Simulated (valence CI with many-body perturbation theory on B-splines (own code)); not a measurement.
## E1 transitions of Db98+

Calculated by configuration interaction combined with many-body perturbation theory (CI+MBPT): five valence electrons over a frozen Dirac-Fock core [He], a basis of 9 s, 9 p, 8 d, 6 f, 3 g, 1 h functions for each j, with the one-electron correlation potential Σ1, the two-electron term Σ2, the three-electron term Σ3, Breit, model QED; selected CI, second order for the rest (own B-spline code, finite nucleus).

No measured spectrum was set against this ion. As an estimate, large intervals hold to a few tenths of a per cent, small ones and those within an open d or f shell to about a per cent. Among the levels kept, up to 1500 cm⁻¹ of a level comes from second order outside the variational space, and about a tenth of that is noise between levels of different J, which matters for small intervals.

Lines 101 to 150 of 263 in falling wavelength, among levels below 28535 eV, chosen from the strongest by gf and those to the six lowest levels. Wavelengths and rates use the calculated energies. Electric multipoles are in the length gauge, E1 and E2 with the static RPA response of the core. Weak lines are less certain than strong ones. Lines between different terms over intervals too small for the method are left out, as are lines whose strength nearly cancels. The highest levels of a list are the least certain.

Levels are named by their leading jj configuration (3d3/2^4 stands for four electrons in 3d with j = 3/2), which in mixed levels can hold well under half, so a name can repeat and another be missing. Letters in brackets count levels of one name in rising energy.

```tsv
λ vac (nm)	Upper	Lower	A (s⁻¹)	S (a.u.) with core polarisation	S without
0.1455	(2s 2p1/2 2p3/2^3) J=1/2	(2s^2 2p1/2 2p3/2^2) J=1/2	2.79e+14	8.48e-04	8.49e-04
0.1453	(2p1/2 2p3/2^4) J=1/2	(2s 2p1/2 2p3/2^3) J=1/2	5.51e+14	1.67e-03	1.67e-03
0.1453	(2s 2p1/2^2 2p3/2 3p3/2) J=5/2 [b]	(2s^2 2p1/2^2 3p3/2) J=3/2	4.87e+14	4.42e-03	4.42e-03
0.1453	(2p1/2 2p3/2^4) J=1/2	(2s 2p1/2 2p3/2^3) J=3/2 [b]	1.12e+15	3.38e-03	3.39e-03
0.1451	(2s 2p1/2^2 2p3/2 3d3/2) J=3/2 [b]	(2s^2 2p1/2^2 3d3/2) J=3/2	5.62e+14	3.39e-03	3.39e-03
0.1451	(2s 2p1/2^2 2p3/2 3p1/2) J=3/2 [b]	(2s^2 2p1/2^2 3p1/2) J=1/2	5.70e+14	3.44e-03	3.44e-03
0.1451	(2s 2p1/2^2 2p3/2 3p1/2) J=1/2	(2s^2 2p1/2^2 3p1/2) J=1/2	5.47e+14	1.65e-03	1.65e-03
0.1451	(2s 2p1/2^2 2p3/2 3d3/2) J=5/2 [b]	(2s^2 2p1/2^2 3d3/2) J=3/2	5.80e+14	5.24e-03	5.25e-03
0.1450	(2s 2p1/2^2 2p3/2 3s) J=1/2	(2s^2 2p1/2^2 3s) J=1/2	4.02e+14	1.21e-03	1.21e-03
0.1450	(2s 2p3/2^4) J=1/2	(2s^2 2p3/2^3) J=3/2	8.50e+14	2.56e-03	2.56e-03
0.1448	(2s 2p1/2^2 2p3/2 3p3/2) J=3/2 [b]	(2s^2 2p1/2^2 3p3/2) J=3/2	5.29e+14	3.17e-03	3.17e-03
0.1448	(2s 2p1/2^2 2p3/2 3d3/2) J=1/2 [b]	(2s^2 2p1/2^2 3d3/2) J=3/2	5.64e+14	1.69e-03	1.69e-03
0.1447	(2s 2p1/2^2 2p3/2 3s) J=3/2 [b]	(2s^2 2p1/2^2 3s) J=1/2	5.23e+14	3.13e-03	3.13e-03
0.1446	(2s 2p1/2^2 2p3/2 3p3/2) J=1/2 [b]	(2s^2 2p1/2^2 3p3/2) J=3/2	4.46e+14	1.33e-03	1.33e-03
0.1445	(2s 2p1/2^2 2p3/2^2) J=1/2	(2s^2 2p1/2^2 2p3/2) J=3/2	4.37e+14	1.30e-03	1.30e-03
0.1445	(2s 2p1/2^2 2p3/2^2) J=3/2	(2s^2 2p1/2^2 2p3/2) J=3/2	8.51e+14	5.07e-03	5.07e-03
0.1438	(2s 2p1/2 2p3/2^3) J=3/2 [b]	(2s^2 2p1/2 2p3/2^2) J=5/2	6.91e+14	4.06e-03	4.06e-03
0.1435	(2s 2p1/2 2p3/2^3) J=3/2 [b]	(2s^2 2p1/2 2p3/2^2) J=3/2	3.93e+13	2.30e-04	2.30e-04
0.1435	(2s 2p1/2 2p3/2^3) J=1/2	(2s^2 2p1/2 2p3/2^2) J=3/2	7.27e+14	2.12e-03	2.12e-03
0.1425	(2p1/2^2 2p3/2^3) J=3/2	(2s 2p1/2^2 2p3/2^2) J=5/2	2.21e+14	1.26e-03	1.26e-03
0.1422	(2s^2 2p1/2^2 3p1/2) J=1/2	(2s 2p1/2^2 2p3/2^2) J=1/2	2.50e+10	7.10e-08	7.10e-08
0.1333	(2s^2 2p1/2^2 4d3/2) J=3/2	(2s^2 2p1/2^2 3p1/2) J=1/2	4.09e+14	1.91e-03	1.91e-03
0.1314	(2s^2 2p1/2^2 4p3/2) J=3/2	(2s^2 2p1/2^2 3s) J=1/2	1.02e+14	4.58e-04	4.58e-04
0.1124	(2s^2 2p1/2^2 3p3/2) J=3/2	(2s 2p1/2^2 2p3/2^2) J=1/2	2.08e+10	5.84e-08	5.84e-08
0.1106	(2s^2 2p1/2^2 3p3/2) J=3/2	(2s 2p1/2^2 2p3/2^2) J=5/2	9.78e+10	2.61e-07	2.61e-07
0.07628	(2s 2p1/2 2p3/2^3) J=3/2 [a]	(2s^2 2p1/2^2 2p3/2) J=3/2	1.22e+11	1.07e-07	1.07e-07
0.07548	(2s 2p1/2 2p3/2^3) J=3/2 [b]	(2s^2 2p1/2^2 2p3/2) J=3/2	3.17e+11	2.69e-07	2.69e-07
0.07548	(2s 2p1/2 2p3/2^3) J=1/2	(2s^2 2p1/2^2 2p3/2) J=3/2	5.66e+11	2.40e-07	2.41e-07
0.07513	(2s 2p3/2^4) J=1/2	(2s^2 2p1/2 2p3/2^2) J=3/2	7.52e+11	3.15e-07	3.15e-07
0.07491	(2s^2 2p1/2 2p3/2 3p1/2) J=3/2 [a]	(2s 2p1/2^2 2p3/2^2) J=1/2	2.12e+11	1.76e-07	1.76e-07
0.07444	(2s^2 2p1/2 2p3/2 3p1/2) J=3/2 [b]	(2s 2p1/2^2 2p3/2^2) J=1/2	3.34e+12	2.72e-06	2.72e-06
0.07410	(2s^2 2p1/2 2p3/2 3p1/2) J=3/2 [a]	(2s 2p1/2^2 2p3/2^2) J=5/2	2.28e+11	1.83e-07	1.83e-07
0.07407	(2s^2 2p1/2 2p3/2 3p1/2) J=5/2	(2s 2p1/2^2 2p3/2^2) J=5/2	6.50e+11	7.82e-07	7.82e-07
0.07364	(2s^2 2p1/2 2p3/2 3p1/2) J=3/2 [b]	(2s 2p1/2^2 2p3/2^2) J=5/2	4.34e+12	3.42e-06	3.42e-06
0.07306	(2s 2p1/2^2 2p3/2 3s) J=3/2 [a]	(2s 2p1/2^2 2p3/2^2) J=1/2	5.00e+14	3.85e-04	3.85e-04
0.07289	(2s^2 2p1/2^2 4p1/2) J=1/2	(2s 2p1/2^2 2p3/2^2) J=1/2	1.42e+13	5.42e-06	5.42e-06
0.07274	(2s^2 2p1/2 2p3/2 3s) J=3/2 [a]	(2s^2 2p1/2 2p3/2^2) J=1/2	2.37e+12	1.80e-06	1.80e-06
0.07267	(2s^2 2p1/2 2p3/2 3s) J=1/2	(2s^2 2p1/2 2p3/2^2) J=1/2	5.11e+14	1.94e-04	1.94e-04
0.07263	(2s^2 2p1/2 2p3/2 3s) J=3/2 [b]	(2s^2 2p1/2 2p3/2^2) J=1/2	5.08e+14	3.84e-04	3.84e-04
0.07259	(2s 2p1/2^2 2p3/2 3s) J=1/2	(2s 2p1/2^2 2p3/2^2) J=3/2	1.24e+15	4.67e-04	4.66e-04
0.07258	(2s 2p1/2^2 2p3/2 3s) J=1/2	(2s 2p1/2^2 2p3/2^2) J=1/2	5.06e+14	1.91e-04	1.91e-04
0.07251	(2s 2p1/2^2 2p3/2 3s) J=5/2	(2s 2p1/2^2 2p3/2^2) J=5/2	7.17e+14	8.10e-04	8.09e-04
0.07251	(2s 2p1/2^2 2p3/2 3s) J=3/2 [b]	(2s 2p1/2^2 2p3/2^2) J=3/2	6.75e+14	5.08e-04	5.08e-04
0.07245	(2s^2 2p1/2^2 3s) J=1/2	(2s^2 2p1/2^2 2p3/2) J=3/2	1.52e+15	5.69e-04	5.69e-04
0.07231	(2s^2 2p1/2 2p3/2 3s) J=3/2 [a]	(2s^2 2p1/2 2p3/2^2) J=5/2	1.23e+14	9.17e-05	9.17e-05
0.07229	(2s 2p1/2^2 2p3/2 3s) J=3/2 [a]	(2s 2p1/2^2 2p3/2^2) J=5/2	1.15e+15	8.55e-04	8.55e-04
0.07226	(2s^2 2p1/2 2p3/2 3s) J=5/2	(2s^2 2p1/2 2p3/2^2) J=5/2	7.15e+14	7.99e-04	7.99e-04
0.07225	(2s^2 2p1/2 2p3/2 3s) J=3/2 [a]	(2s^2 2p1/2 2p3/2^2) J=3/2	6.50e+14	4.84e-04	4.83e-04
0.07220	(2s^2 2p1/2 2p3/2 3s) J=3/2 [b]	(2s^2 2p1/2 2p3/2^2) J=5/2	1.10e+15	8.19e-04	8.18e-04
0.07219	(2s^2 2p1/2 2p3/2 3s) J=5/2	(2s^2 2p1/2 2p3/2^2) J=3/2	5.08e+13	5.66e-05	5.66e-05
```

The calculation behind this took 2.8 min (wall time) on one thread of Arm Neoverse V1. The host was shared, so the time is rough.
